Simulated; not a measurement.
Consider the ligand exchange at the Al–S bond: `[CH3][Al]([CH3])[S]B(O)O` + NH₃ → `[CH3][Al]([CH3])[NH2]` + `OB(O)S`.

Program: an electronic-structure code. Geometries: PBE0-D4/def2-TZVP. ΔE: electronic, gas phase. CCSD(T)/CBS adds triple-zeta CCSD(T) − MP2 to the extrapolated MP2 energy (def2 sets, frozen cores). This one scheme is used for every species. Each species was taken in one conformer, which may not be the lowest.

```tsv
species	CCSD(T)/CBS(def2) energy (Eh)
`[CH3][Al]([CH3])[S]B(O)O`	-896.06259
NH₃	-56.50880
`[CH3][Al]([CH3])[NH2]`	-377.70037
`OB(O)S`	-574.86140
```

**Question.** Work out ΔE.

**Answer.** ΔE = (-377.70037) + (-574.86140) − (-896.06259) − (-56.50880) = 0.00962 Eh = +6.0 kcal/mol.

Largest T1 diagnostic among the species: 0.012.

In def2-TZVPP, CCSD(T) changes the Hartree–Fock value by +3.3 kcal/mol (the triples alone add +1.0 kcal/mol) and MP2 changes it by +4.2 kcal/mol. The D4 term adds +2.1 kcal/mol with B3LYP and +1.2 kcal/mol with PBE0; it sums over pairs of atoms, weighted by their polarisabilities, and B3LYP, whose exchange is more repulsive, gets the larger term.

B3LYP here is the variant with VWN-RPA as its local correlation; programs differ in this.

Wall-clock times of runs on species here: PBE0-D4/def2-TZVP vibrational analysis (3 runs), 7.5 s to 1.9 min each. They ran on 2 to 4 threads of AMD EPYC 7R13 or Arm Neoverse V1 (where recorded). Some shared hosts; development build.
